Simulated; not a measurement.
CH$_{5}$AlFNSi (`F[C@H]1N[Si@@H]1[AlH2]`). Total charge 0; spin multiplicity 1.

Cartesian coordinates in Å:
```
F -1.7876 -2.0759 -0.4289
C -0.7873 -1.2899 0.0894
N 0.4551 -1.4033 -0.5717
Si -0.1424 0.2279 -0.8112
Al 0.6457 2.0358 0.6114
H -0.8167 -1.3630 1.1762
H 1.2610 -1.7462 -0.0722
H -0.6133 0.4351 -2.2043
H 0.4600 3.5631 0.2279
H 1.3256 1.6163 1.9835
```

Q: What are the harmonic wavenumbers in cm⁻¹ at PBE0-D4/def2-TZVP (finite differences of forces, unscaled)? (Best estimate.)

A: Computed: 81, 104, 142, 249, 389, 435, 462, 515, 552, 600, 647, 732, 774, 797, 1007, 1023, 1170, 1210, 1365, 1915, 1932, 2218, 3115, 3609.

Q: Is this a minimum?

A: Yes, all 24 modes are real.

Q: Give the ideal-gas thermochemistry at 298.15 K and 1 bar (rigid rotor, harmonic oscillator; point group C1, symmetry number 1).

A: Zero-point energy 149.8 kJ/mol; H(298) − E = 171.7 kJ/mol; entropy 354.1 J/(mol·K), of which translation 166.9, rotation 114.6, vibration 72.6; G(298) − E = 66.2 kJ/mol. Modes under 100 cm⁻¹ are hindered rotations or soft bends, so the harmonic entropy is rough.

Q: And at 400, 500, 600, 800 and 1000 K?

A: 
```json
{"T (K)": "400", "H − E (kJ/mol)": "184.6", "S (J/mol/K)": "391.0", "G − E (kJ/mol)": "28.2"}
{"T (K)": "500", "H − E (kJ/mol)": "199.0", "S (J/mol/K)": "423.1", "G − E (kJ/mol)": "-12.6"}
{"T (K)": "600", "H − E (kJ/mol)": "214.8", "S (J/mol/K)": "452.0", "G − E (kJ/mol)": "-56.3"}
{"T (K)": "800", "H − E (kJ/mol)": "249.6", "S (J/mol/K)": "501.8", "G − E (kJ/mol)": "-151.9"}
{"T (K)": "1000", "H − E (kJ/mol)": "287.2", "S (J/mol/K)": "543.7", "G − E (kJ/mol)": "-256.5"}
```

Q: Rotational constants (cm⁻¹)?

A: 0.2695, 0.04758, 0.04687.

Wall-clock times of runs on this molecule (10 atoms): PBE0-D4/def2-TZVP relaxation, 49 s; PBE0-D4/def2-TZVP vibrational analysis, 2.8 min. They ran on 4 threads (processor not recorded). The program was a development build.
